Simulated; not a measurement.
All-electron atom: Rg XXV in [Xe] 4f14 5d(3/2: 4, 5/2: 5) 5f(5/2: 6, 7/2: 2) 6s2 (not the ground configuration).

Method: Dirac Kohn-Sham, BLYP, spin-unpolarised, spherical densities, finite nucleus; Fermi nuclear charge, rms radius 6.05 fm (estimated from 0.836 A^(1/3) + 0.57 fm); computed with a radial shooting solver on a logarithmic mesh with Libxc functionals.

Energy parts (hartree):
| part | energy |
|---|---|
| total | -45976.4662 |
| kinetic | 65038.9379 |
| electron-nucleus | -124853.6181 |
| Hartree | 14505.1759 |
| exchange-correlation | -666.9619 |

Orbitals (lengths in bohr, moments of r in powers of bohr; r(max) is where P^2 peaks; r(90%) holds 90 % of the orbital's charge):
\begin{tabular}{lrrrrrr}
orbital & occ. & eigenvalue (hartree) & r(90%) & <1/r> & r(max) & small-component weight \\ \hline
1s1/2 & 2 & -6884.244 & 0.0190 & 181.6 & 0.005412 & 2.01e-01 \\
2s1/2 & 2 & -1409.747 & 0.0662 & 48.51 & 0.03526 & 4.95e-02 \\
2p1/2 & 2 & -1374.519 & 0.0559 & 49.16 & 0.02311 & 5.02e-02 \\
2p3/2 & 4 & -995.9377 & 0.0735 & 28.44 & 0.03495 & 3.81e-02 \\
3s1/2 & 2 & -392.4595 & 0.162 & 17.04 & 0.1014 & 1.74e-02 \\
3p1/2 & 2 & -375.0165 & 0.154 & 17.10 & 0.09221 & 1.75e-02 \\
3p3/2 & 4 & -283.6634 & 0.186 & 11.58 & 0.1151 & 1.39e-02 \\
3d3/2 & 4 & -256.0450 & 0.164 & 11.48 & 0.08709 & 1.38e-02 \\
3d5/2 & 6 & -240.2428 & 0.173 & 10.65 & 0.09272 & 1.30e-02 \\
4s1/2 & 2 & -126.5710 & 0.334 & 7.262 & 0.2244 & 6.78e-03 \\
4p1/2 & 2 & -118.0192 & 0.331 & 7.194 & 0.2186 & 6.71e-03 \\
4p3/2 & 4 & -91.99202 & 0.390 & 5.318 & 0.2605 & 5.33e-03 \\
4d3/2 & 4 & -78.61063 & 0.387 & 5.153 & 0.2464 & 5.11e-03 \\
4d5/2 & 6 & -74.35094 & 0.402 & 4.855 & 0.2572 & 4.82e-03 \\
4f5/2 & 6 & -56.81237 & 0.384 & 4.644 & 0.2102 & 4.47e-03 \\
4f7/2 & 8 & -55.55802 & 0.391 & 4.533 & 0.2148 & 4.35e-03 \\
5s1/2 & 2 & -47.59857 & 0.641 & 3.396 & 0.4455 & 2.62e-03 \\
5p1/2 & 2 & -43.75118 & 0.654 & 3.304 & 0.4491 & 2.52e-03 \\
5p3/2 & 4 & -36.02405 & 0.760 & 2.597 & 0.5249 & 2.00e-03 \\
5d3/2 & 4 & -30.29310 & 0.803 & 2.424 & 0.5395 & 1.80e-03 \\
5d5/2 & 5 & -29.12134 & 0.831 & 2.310 & 0.5598 & 1.70e-03 \\
5f5/2 & 6 & -22.16213 & 0.919 & 2.046 & 0.5856 & 1.38e-03 \\
5f7/2 & 2 & -21.87279 & 0.932 & 2.008 & 0.5951 & 1.35e-03 \\
6s1/2 & 2 & -22.89260 & 1.16 & 1.737 & 0.8314 & 1.05e-03 \\
\end{tabular}

The highest occupied level is 5f7/2 at -595.19 eV. Summed over all electrons, <r^2> = 13.52 bohr^2, which gives a Langevin (diamagnetic) susceptibility term of -10.7 x 10^-6 cm^3/mol. The electron density at the nucleus is 3.201e+07 e/bohr^3.

Time and hardware: the calculation behind this took 0.25 s of wall time on one thread (processor not recorded).
